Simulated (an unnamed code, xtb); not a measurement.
**B2FH5Si: which of two isomers lies lower**

Structure a is `FBB[SiH3]`, a singlet and structure b is `BB[SiH2]F`, a singlet. Both are isolated molecules in the gas phase, relaxed with B3LYP-D3(BJ)/6-311G**; the shapes shown needn't be the lowest conformers.

a (Å):

```yaml
atoms:
  - { symbol: B, position_ang: [2.3557, 0.0697, -0.2530] }
  - { symbol: B, position_ang: [1.2223, 0.4200, 0.9062] }
  - { symbol: F, position_ang: [3.6738, 0.2157, -0.0914] }
  - { symbol: Si, position_ang: [0.6084, -0.9197, 2.2901] }
  - { symbol: H, position_ang: [1.9972, -0.3865, -1.3092] }
  - { symbol: H, position_ang: [0.6657, 1.4765, 0.9395] }
  - { symbol: H, position_ang: [1.1343, -2.2959, 2.0934] }
  - { symbol: H, position_ang: [1.1077, -0.4151, 3.6022] }
  - { symbol: H, position_ang: [-0.8772, -0.9873, 2.3534] }
```

b (Å):

```yaml
atoms:
  - { symbol: B, position_ang: [0.8645, -1.1691, -1.3184] }
  - { symbol: B, position_ang: [0.3926, -0.8833, 0.1965] }
  - { symbol: F, position_ang: [-0.0259, 2.0445, -0.4463] }
  - { symbol: Si, position_ang: [-0.1405, 0.9662, 0.7740] }
  - { symbol: H, position_ang: [0.0821, -1.4453, -2.1797] }
  - { symbol: H, position_ang: [2.0066, -1.0549, -1.6544] }
  - { symbol: H, position_ang: [0.3224, -1.7035, 1.0630] }
  - { symbol: H, position_ang: [0.7483, 1.4370, 1.8688] }
  - { symbol: H, position_ang: [-1.5522, 0.9698, 1.2400] }
```

Problem. Estimate which is lower in electronic energy at CCSD(T)/def2-TZVP, and by roughly how much.

Solution. Too close to call at this level: CCSD(T)/def2-TZVP gives E(b) − E(a) = −3.67 kJ/mol.

The same difference at several levels:

| level | geometry | E(b) − E(a) (kJ/mol) | departure from the last row (kJ/mol) | job, with rough time for the two |
| --- | --- | --- | --- | --- |
| GFN2-xTB | GFN2-xTB | −53.16 | −49.49 | optimisation |
| HF/STO-3G | GFN2-xTB | +130.81 | +134.49 | single point, 0.2 s |
| r2SCAN-D4/def2-SVP | GFN2-xTB | +22.63 | +26.31 | single point, 2.4 s |
| B3LYP-D3(BJ)/6-311G** | B3LYP-D3(BJ)/6-311G** | +4.95 | +8.62 | optimisation, 51 s |
| HF/def2-TZVP | B3LYP-D3(BJ)/6-311G** | −5.67 | −2.00 | part of the CCSD(T) run |
| MP2/def2-TZVP | B3LYP-D3(BJ)/6-311G** | −7.38 | −3.70 | part of the CCSD(T) run |
| CCSD(T)/def2-TZVP | B3LYP-D3(BJ)/6-311G** | −3.67 |  | single point, 47 s |

As drawn, b has 1 F–Si, 1 B–H in place of 1 B–F, 1 Si–H.

The largest departure from CCSD(T)/def2-TZVP is that of HF/STO-3G, 134.49 kJ/mol.

With harmonic frequencies from B3LYP-D3(BJ)/6-311G** (ideal gas, rigid rotor, one conformer each, 298.15 K, 1 atm): on the last row, ΔE + ΔZPE = −3.01 kJ/mol. A mode under 50 cm⁻¹ makes harmonic enthalpies and free energies unreliable, so none is given.

The correlated steps freeze 8 core orbitals. Codes used: unnamed code, xtb 6.7.1; the last row on 2 threads of Arm Neoverse V1 on a shared host.
